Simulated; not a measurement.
Mo V, 38 electrons, occupied as [Kr] 4d2 (the NIST ground configuration).

Calculated with a radial shooting solver on a logarithmic mesh with Libxc functionals: Dirac Kohn-Sham, Wu-Cohen GGA, spin-unpolarised, spherical densities, point nucleus; open shells fill j = l - 1/2 first.

Energy parts (eV):
| part | energy |
|---|---|
| total | -110079.216 |
| kinetic | 114151.590 |
| electron-nucleus | -264163.359 |
| Hartree | 43241.679 |
| exchange-correlation | -3309.126 |

Orbitals (lengths in bohr, moments of r in powers of bohr; r(90%) holds 90 % of the orbital's charge):
orbital,occ.,eigenvalue (eV),r(90%),small-component weight
1s1/2,2,-19858.59,0.0630,2.35e-02
2s1/2,2,-2846.380,0.237,4.81e-03
2p1/2,2,-2623.051,0.214,4.82e-03
2p3/2,4,-2516.482,0.220,4.66e-03
3s1/2,2,-524.6395,0.634,1.28e-03
3p1/2,2,-439.6365,0.641,1.23e-03
3p3/2,4,-422.0717,0.656,1.19e-03
3d3/2,4,-271.6344,0.661,1.07e-03
3d5/2,6,-268.3063,0.666,1.06e-03
4s1/2,2,-111.1837,1.58,3.01e-04
4p1/2,2,-86.4108,1.73,2.59e-04
4p3/2,4,-83.7262,1.76,2.49e-04
4d3/2,2,-46.4257,2.30,1.60e-04
4d5/2,0,-46.0988,2.31,1.59e-04

The highest occupied level is 4d3/2 at -46.426 eV. The density falls to 0.001 e/bohr^3 at r = 3.03 bohr.

The run behind this took 0.11 s on one thread of Arm Neoverse V2. The host was shared with other jobs.
